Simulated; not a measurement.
Values are calculated unless marked as measured or tabulated.
The flerovium ion Fl14+, configuration [Rn] 5f(5/2: 5, 7/2: 8) 6d(3/2: 1, 5/2: 0) (not the ground configuration).

Code: a radial shooting solver on a logarithmic mesh with Libxc functionals. Model: Dirac Kohn-Sham, BLYP, spin-unpolarised, spherical densities, finite nucleus; Fermi nuclear charge, rms radius 6.1 fm (estimated from 0.836 A^(1/3) + 0.57 fm).

Energy parts (hartree):
part                        energy
total                  -49690.9460
kinetic                 72468.1551
electron-nucleus      -138106.3172
Hartree                 16668.9545
exchange-correlation     -721.7384

Orbitals (lengths in bohr, moments of r in powers of bohr; r(max) is where P^2 peaks):
| orbital | occ. | eigenvalue (hartree) | r(max) | <1/r> |
|---|---|---|---|---|
| 1s1/2 | 2 | -7393.366 | 0.005021 | 194.8 |
| 2s1/2 | 2 | -1522.836 | 0.03342 | 52.58 |
| 2p1/2 | 2 | -1487.939 | 0.02144 | 53.63 |
| 2p3/2 | 4 | -1046.373 | 0.03384 | 29.38 |
| 3s1/2 | 2 | -416.3962 | 0.09661 | 18.30 |
| 3p1/2 | 2 | -398.4793 | 0.08751 | 18.45 |
| 3p3/2 | 4 | -291.3862 | 0.1115 | 12.00 |
| 3d3/2 | 4 | -262.4972 | 0.08410 | 11.90 |
| 3d5/2 | 6 | -244.6341 | 0.08988 | 10.98 |
| 4s1/2 | 2 | -126.4338 | 0.2142 | 7.755 |
| 4p1/2 | 2 | -117.4705 | 0.2081 | 7.712 |
| 4p3/2 | 4 | -86.76440 | 0.2517 | 5.525 |
| 4d3/2 | 4 | -72.65749 | 0.2377 | 5.358 |
| 4d5/2 | 6 | -67.79750 | 0.2487 | 5.030 |
| 4f5/2 | 6 | -49.31204 | 0.2026 | 4.820 |
| 4f7/2 | 8 | -47.87255 | 0.2073 | 4.698 |
| 5s1/2 | 2 | -39.94220 | 0.4254 | 3.591 |
| 5p1/2 | 2 | -35.86187 | 0.4281 | 3.501 |
| 5p3/2 | 4 | -26.89193 | 0.5089 | 2.657 |
| 5d3/2 | 4 | -20.88798 | 0.5237 | 2.462 |
| 5d5/2 | 6 | -19.62099 | 0.5458 | 2.328 |
| 6s1/2 | 2 | -14.37093 | 0.8261 | 1.670 |
| 6p1/2 | 2 | -12.78230 | 0.8582 | 1.580 |
| 5f5/2 | 5 | -12.44412 | 0.5780 | 2.001 |
| 5f7/2 | 8 | -12.15622 | 0.5894 | 1.953 |
| 6p3/2 | 4 | -10.49773 | 1.020 | 1.257 |
| 6d3/2 | 1 | -8.36628 | 1.131 | 1.106 |
| 6d5/2 | 0 | -8.07651 | 1.175 | 1.060 |

The highest occupied level is 6d3/2 at -227.66 eV. The electron density at the nucleus is 4.197e+07 e/bohr^3. The density falls to 0.001 e/bohr^3 at r = 2.27 bohr. Summed over all electrons, <r^2> = 24.72 bohr^2, which gives a Langevin (diamagnetic) susceptibility term of -19.6 x 10^-6 cm^3/mol.

The run behind this took 0.25 s of wall time on one thread (processor not recorded).
